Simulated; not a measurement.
`C=C[CH2][GeH]([F])[F]` + H–F → `[F][GeH]([F])[F]` + `C=CC` at 600 K and 1 bar (ligand exchange at a Ge–C bond).

Program: an electronic-structure code. Geometries: PBE0-D4/def2-TZVP. ΔE: electronic, gas phase. CBS: MP2 limit from def2 TZ/QZ plus the TZ coupled-cluster correction, frozen cores. This one scheme is used for every species. For Ge outer-core shells are correlated without core-valence functions, which leaves a few kJ/mol of doubt a bond. Scalar relativity is left out up to krypton. One conformer a species, not always the lowest.

```tsv
species	CCSD(T)/CBS energy (Eh)	H − E (kJ/mol)	S (J/(mol·K))
`C=C[CH2][GeH]([F])[F]`	-2393.53011	288.6	483.8
H–F	-100.39570	42.3	194.0
`[F][GeH]([F])[F]`	-2376.20168	80.2	351.9
`C=CC`	-117.74610	248.6	323.1
```

H − E and S are ideal-gas, rigid-rotor, harmonic terms from PBE0-D4/def2-TZVP, for one conformer and one mirror image of each species. 1 Eh = 2625.50 kJ/mol, R = 8.31446 J/(mol·K).

**Question.** By hand: ΔE, ΔH, ΔS and ΔG.

**Answer.** ΔE = (-2376.20168) + (-117.74610) − (-2393.53011) − (-100.39570) = -0.02197 Eh = -57.7 kJ/mol. Δ(H − E) = 80.2 + 248.6 − 288.6 − 42.3 = -2.1, so ΔH = -59.8 kJ/mol. ΔS = 351.9 + 323.1 − 483.8 − 194.0 = -2.8 J/(mol·K). ΔG = -59.8 − 600 × (-2.8)/1000 = -58.1 kJ/mol.

**Question.** By hand: the equilibrium constant, and the temperature at which ΔG would vanish if ΔH and ΔS stayed fixed.

**Answer.** log₁₀ K = −ΔG/(RT ln 10) = 5.1. ΔG = 0 at ΔH/ΔS = 21357 K, far beyond where these terms or the molecules hold.

The number of gas molecules stays the same, so ΔS is small and ΔH decides. A doubt of 5 kJ/mol in ΔE shifts log₁₀ K by 0.4 here. Other conformers and mirror images would add mixing entropy, several J/(mol·K) or more a flexible species. Modes under 60 cm⁻¹, often nearly free rotors, make the harmonic entropy too high. These are equilibria of isolated gas molecules and say nothing of rates. Largest T1 diagnostic: 0.012 (customary marks: 0.02 for closed shells, 0.045 for open ones).

Wall times of runs on species here (2 to 12 atoms): PBE0-D4/def2-TZVP relaxation (4 runs), 0.76 to 17 s each on 2 to 3 threads, plus one NVIDIA H100 GPU for one of the runs; PBE0-D4/def2-TZVP vibrational analysis (4 runs), 1.2 s to 2.4 min each on 2 to 3 threads, plus one NVIDIA H100 GPU for one of the runs. The processor was AMD EPYC 7R13 (where recorded). Some hosts and some GPUs were shared with other jobs. The program was a development build.
